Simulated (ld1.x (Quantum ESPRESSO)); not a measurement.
**Scattering properties, TM potential for thorium**

```json
{"Element": "Th (Z = 90)", "Generator": "ld1.x (Quantum ESPRESSO) 7.5", "Type": "norm-conserving Troullier–Martins (Kleinman–Bylander form)", "Functional": "PBE", "Relativity": "non-relativistic", "Frozen core": "[Xe] 4f14 5d10 6s2", "Valence charge": "10", "Reference configuration": "5f0 6p6 6d2 7s1 7p0 (charge +1)", "Partial waves": "6p (bound): rc 3.20 bohr; 6d (bound): rc 2.85 bohr; 5f (bound, empty): rc 1.05 bohr; 7s (bound): rc 3.35 bohr", "Local potential": "the s channel", "Core correction": "Bessel-smoothed model core inside 0.65 bohr"}
```

The phase is arctan(r·u′/u) with u = r·R(r), unwrapped; energies in Ry, scanned from -4 to 5 Ry. A pole is an energy at which the radial function vanishes at the test radius. The pseudo phase is shifted by a multiple of π to meet the all-electron one at the reference energy, and phase errors are pseudo minus all-electron; the curves can meet again beyond the range given. Levels narrower than the energy grid can be missing from the lists of poles.

| channel | radius (bohr) | reference energy (Ry) | poles, all-electron | poles, pseudo | unbroken range about the reference energy with phases within 0.05 rad | phase error 1 Ry above the reference energy (rad) |
| --- | --- | --- | --- | --- | --- | --- |
| s | 3.65 | -0.59 | -3.03, 1.16 | 0.42, 2.27 | -2.8 to -0.2 | -0.139 |
| p | 3.65 | -2.09 | -2.01, 1.94 | -2.01, 3.41 | -2.2 to -1.0 | +0.041 |
| d | 3.65 | -0.73 | -0.34, 3.57 | -0.32 | below 0.4 | +0.041 |
| f | 3.65 | -1.18 | -1.15, 1.84 | -1.15, 4.17 | -1.2 to -0.6 | +0.122 |

Phases in the d channel:

```
E (Ry)  all-electron  pseudo
 -4.00         1.420   1.421
 -3.76         1.414   1.415
 -3.52         1.407   1.409
 -3.28         1.400   1.401
 -3.04         1.391   1.393
 -2.80         1.380   1.383
 -2.56         1.367   1.370
 -2.32         1.351   1.355
 -2.08         1.330   1.334
 -1.84         1.300   1.306
 -1.60         1.254   1.262
 -1.36         1.172   1.182
 -1.12         0.965   0.981
 -0.88        -0.051  -0.033
 -0.64        -1.288  -1.287
 -0.40        -1.541  -1.532
 -0.16        -1.646  -1.629
  0.08        -1.717  -1.689
  0.32        -1.784  -1.739
  0.56        -1.865  -1.788
  0.80        -1.987  -1.846
  1.04        -2.223  -1.923
  1.28        -2.801  -2.040
  1.52        -3.731  -2.247
  1.76        -4.211  -2.666
  2.00        -4.409  -3.384
  2.24        -4.512  -3.958
  2.48        -4.575  -4.240
  2.72        -4.619  -4.387
  2.96        -4.652  -4.474
  3.20        -4.678  -4.532
  3.44        -4.701  -4.573
  3.68        -4.721  -4.604
  3.92        -4.740  -4.629
  4.16        -4.759  -4.650
  4.40        -4.779  -4.667
  4.64        -4.801  -4.683
  4.88        -4.827  -4.697
```

The calculation behind this took 1.8 s of wall time on one thread (processor not recorded).
